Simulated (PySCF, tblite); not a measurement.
Isomers of C4H9ClO2Si2, one GFN2-xTB conformer each. Single-point energies are computed at PBE0/pcSseg-1 (PySCF, gas phase, no added dispersion term), electronic only.

Task: Rank them by PBE0/pcSseg-1 energy, lowest first (kJ/mol).
A. `[CH3:1][C:2](=[O:3])[C@@H:4]1[CH2:5][Si@@H:6]([Cl:7])[O:8][SiH2:9]1` with C1–C2–C4–C5 -154°, C2–C4–C5–Si6 -68°, C4–C5–Si6–Cl7 -141°, C5–Si6–O8–Si9 8°, Si6–O8–Si9–C4 13°
B. `[O:1]=[CH:2][O:3][C@@H:4]1[SiH2:5][SiH2:6][CH2:7][C@@H:8]1[Cl:9]` with O1–C2–O3–C4 0°, C2–O3–C4–Si5 -159°, O3–C4–Si5–Si6 -151°, C4–Si5–Si6–C7 2°, Si5–Si6–C7–C8 26°, Si6–C7–C8–Cl9 63°
C. `[O:1]=[C:2]1[CH2:3][CH2:4][Si@@:5]([Cl:6])([O:7][SiH3:8])[CH2:9]1` with C4–Si5–O7–Si8 -140°, O1–C2–C3–C4 134°, C2–C3–C4–Si5 34°, C3–C4–Si5–Cl6 105°, C4–Si5–C9–C2 -9°

Result: C (0.0), A (6.5), B (369.0).

As drawn, the lowest has an Si–O bond, which the highest lacks; the highest has a C(=O)–O unit and an Si–Si bond, which the lowest lacks. Neighbours about 10 kJ/mol apart or less (O=C1CC[Si@@](Cl)(O[SiH3])C1 and CC(=O)[C@@H]1C[Si@@H](Cl)O[SiH2]1) can change places with a better method, another conformer or zero-point energy. GFN2-xTB itself gives, in the same order: 5.0, 0.0, 406.7. GFN2-xTB puts CC(=O)[C@@H]1C[Si@@H](Cl)O[SiH2]1 lowest instead; measured from each level's own lowest isomer, the values differ by up to 37.7 kJ/mol (O=CO[C@@H]1[SiH2][SiH2]C[C@@H]1Cl: 406.7 against 369.0).

Task: Which frontier levels, dipoles and rotational constants go with these structures?

Result: 
```
                           SMILES  HOMO (eV, PBE0/pcSseg-1)  LUMO (eV)  dipole (D)       A, B, C (MHz)
      O=C1CC[Si@@](Cl)(O[SiH3])C1                     -7.12      -0.58        2.38  1335, 672.9, 534.1
CC(=O)[C@@H]1C[Si@@H](Cl)O[SiH2]1                     -7.64      -0.85        4.79  2132, 680.2, 606.1
O=CO[C@@H]1[SiH2][SiH2]C[C@@H]1Cl                     -8.04      -0.34        1.62  1526, 740.4, 660.3
```

Task: What happens when harmonic zero-point energies from GFN2-xTB frequencies are added?

Result: 
```tsv
SMILES	ZPE (kJ/mol)	electronic (kJ/mol)	with ZPE (kJ/mol)
O=C1CC[Si@@](Cl)(O[SiH3])C1	319.3	0.0	0.0
CC(=O)[C@@H]1C[Si@@H](Cl)O[SiH2]1	323.2	6.5	10.3
O=CO[C@@H]1[SiH2][SiH2]C[C@@H]1Cl	311.6	369.0	361.3
```

The zero-point energies span 11.6 kJ/mol. The order is unchanged.

Task: As an exercise, what shares would exp(−E/RT) give at 2000 K from these electronic energies alone (no entropy, no degeneracies)?

Result: RT = 16.629 kJ/mol: O=C1CC[Si@@](Cl)(O[SiH3])C1 59.6 %, CC(=O)[C@@H]1C[Si@@H](Cl)O[SiH2]1 40.4 %, O=CO[C@@H]1[SiH2][SiH2]C[C@@H]1Cl under 0.1 %.

Wall time of the runs with 18 atoms in the input: PBE0/pcSseg-1 NMR shielding in PySCF (3 runs), 52 to 94 s each. They ran on one thread of Arm Neoverse N1 or Arm Neoverse V1. The times give a sense of scale. The hosts were shared with other jobs, which can slow a run.
